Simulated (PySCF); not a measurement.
Isomers of C7H16Si2, mass 156.079 u with the commonest isotopes. Method used: PBE0/pcSseg-1 in PySCF (dipole) on a GFN2-xTB geometry, gas phase. One conformer each, none proved a minimum here; rigid rotors.

Question: Order these by dipole moment, smallest first.
A. `C[C@@H]1C[C@@H]2C[C@@]1(C)[SiH2][SiH2]2`
B. `[CH2:1]=[CH:2][CH2:3][C@@H:4]([CH3:5])/[C:6]([SiH3:7])=[CH:8]/[SiH3:9]` with C1–C2–C3–C4 107°, C2–C3–C4–C5 66°, C3–C4–C6–Si7 -61°
C. `CC(C)(C)[C@H]1C=C[SiH2][SiH2]1`
D. `[SiH3:1]/[CH:2]=[C:3](\[SiH3:4])[CH:5]1[CH2:6][CH2:7][CH2:8][CH2:9]1` with C2–C3–C5–C6 -118°, C3–C5–C6–C7 161°, C5–C6–C7–C8 -12°, C6–C7–C8–C9 -15°, C7–C8–C9–C5 37°
E. `[CH3:1][SiH:2]([CH3:3])[CH2:4][CH2:5][C:6]#[C:7][CH2:8][SiH3:9]` with C1–Si2–C4–C5 173°, Si2–C4–C5–C6 73°

Answer: E (0.38 D), A (0.80 D), B (0.92 D), C (1.05 D), D (1.30 D).

Question: Order these by rotational constant C, smallest first.
A. `C[C@@H]1C[C@@H]2C[C@@]1(C)[SiH2][SiH2]2`
B. `[CH2:1]=[CH:2][CH2:3][C@@H:4]([CH3:5])/[C:6]([SiH3:7])=[CH:8]/[SiH3:9]` with C1–C2–C3–C4 107°, C2–C3–C4–C5 66°, C3–C4–C6–Si7 -61°
C. `[CH2:1]=[CH:2][C@@H:3]1[CH2:4][C@H:5]1[C@@H:6]([SiH3:7])[CH2:8][SiH3:9]` with C1–C2–C3–C4 -147°, C4–C5–C6–Si7 151°, C5–C6–C8–Si9 166°
D. `[CH2:1]=[CH:2][CH2:3][C@@H:4]1[CH2:5][SiH2:6][SiH2:7][C@H:8]1[CH3:9]` with C1–C2–C3–C4 -106°, C2–C3–C4–C5 -66°, C3–C4–C5–Si6 -73°, C4–C5–Si6–Si7 -25°, C5–Si6–Si7–C8 -1°, Si6–Si7–C8–C9 -97°
E. `CC(C)(C)[C@H]1C=C[SiH2][SiH2]1`
F. `[SiH3:1]/[CH:2]=[C:3](\[SiH3:4])[CH:5]1[CH2:6][CH2:7][CH2:8][CH2:9]1` with C2–C3–C5–C6 -118°, C3–C5–C6–C7 161°, C5–C6–C7–C8 -12°, C6–C7–C8–C9 -15°, C7–C8–C9–C5 37°
G. `[CH3:1][SiH:2]([CH3:3])[CH2:4][CH2:5][C:6]#[C:7][CH2:8][SiH3:9]` with C1–Si2–C4–C5 173°, Si2–C4–C5–C6 73°

Answer: G (439.1 MHz), C (452.4 MHz), B (493.0 MHz), F (510.1 MHz), D (665.2 MHz), E (704.4 MHz), A (870.5 MHz).

Question: Order these by out-of-plane moment Σ m c² = (Ia + Ib − Ic)/2, largest first.
A. `[CH2:1]=[CH:2][C@@H:3]1[CH2:4][C@H:5]1[C@@H:6]([SiH3:7])[CH2:8][SiH3:9]` with C1–C2–C3–C4 -147°, C4–C5–C6–Si7 151°, C5–C6–C8–Si9 166°
B. `[CH2:1]=[CH:2][CH2:3][C@@H:4]1[CH2:5][SiH2:6][SiH2:7][C@H:8]1[CH3:9]` with C1–C2–C3–C4 -106°, C2–C3–C4–C5 -66°, C3–C4–C5–Si6 -73°, C4–C5–Si6–Si7 -25°, C5–Si6–Si7–C8 -1°, Si6–Si7–C8–C9 -97°
C. `[CH2:1]=[CH:2][CH2:3][C@@H:4]([CH3:5])/[C:6]([SiH3:7])=[CH:8]/[SiH3:9]` with C1–C2–C3–C4 107°, C2–C3–C4–C5 66°, C3–C4–C6–Si7 -61°
D. `CC(C)(C)[C@H]1C=C[SiH2][SiH2]1`
E. `C[C@@H]1C[C@@H]2C[C@@]1(C)[SiH2][SiH2]2`
F. `[SiH3:1]/[CH:2]=[C:3](\[SiH3:4])[CH:5]1[CH2:6][CH2:7][CH2:8][CH2:9]1` with C2–C3–C5–C6 -118°, C3–C5–C6–C7 161°, C5–C6–C7–C8 -12°, C6–C7–C8–C9 -15°, C7–C8–C9–C5 37°
G. `[CH3:1][SiH:2]([CH3:3])[CH2:4][CH2:5][C:6]#[C:7][CH2:8][SiH3:9]` with C1–Si2–C4–C5 173°, Si2–C4–C5–C6 73°

Answer: B (98.38 u·Å²), C (90.09 u·Å²), E (83.68 u·Å²), D (73.87 u·Å²), G (51.00 u·Å²), F (38.00 u·Å²), A (31.28 u·Å²).

| SMILES | point group | Ia (u·Å²) | Ib (u·Å²) | Ic (u·Å²) | κ | μa (D) | μb (D) | μc (D) |
| --- | --- | --- | --- | --- | --- | --- | --- | --- |
| CC(C)(C)[C@H]1C=C[SiH2][SiH2]1 | C1 | 252.96 | 612.19 | 717.41 | -0.81 | 0.97 | 0.39 | 0.12 |
| [SiH3]/C=C(\[SiH3])C1CCCC1 | C1 | 261.80 | 804.86 | 990.66 | -0.83 | 1.29 | 0.20 | 0.10 |
| C[C@@H]1C[C@@H]2C[C@@]1(C)[SiH2][SiH2]2 | C1 | 294.20 | 453.72 | 580.57 | -0.43 | 0.69 | 0.34 | 0.21 |
| C=CC[C@@H](C)/C([SiH3])=C/[SiH3] | C1 | 286.20 | 919.02 | 1025.03 | -0.91 | 0.80 | 0.07 | 0.44 |
| C[SiH](C)CCC#CC[SiH3] | C1 | 299.71 | 953.28 | 1150.99 | -0.85 | 0.24 | 0.02 | 0.30 |
| C=CC[C@@H]1C[SiH2][SiH2][C@H]1C | C1 | 308.50 | 648.06 | 759.79 | -0.76 | 0.25 | 0.57 | 0.44 |
| C=C[C@@H]1C[C@H]1[C@@H]([SiH3])C[SiH3] | C1 | 231.41 | 948.38 | 1117.23 | -0.91 | 0.12 | 0.74 | 0.23 |

Cost: 7 timed runs behind this (PBE0/pcSseg-1 NMR shielding; inputs of 25 atoms) took 75 s to 2.4 min of wall time each (median 1.9 min), on one thread of Arm Neoverse N1 or Arm Neoverse V2. The hosts were shared with other jobs.
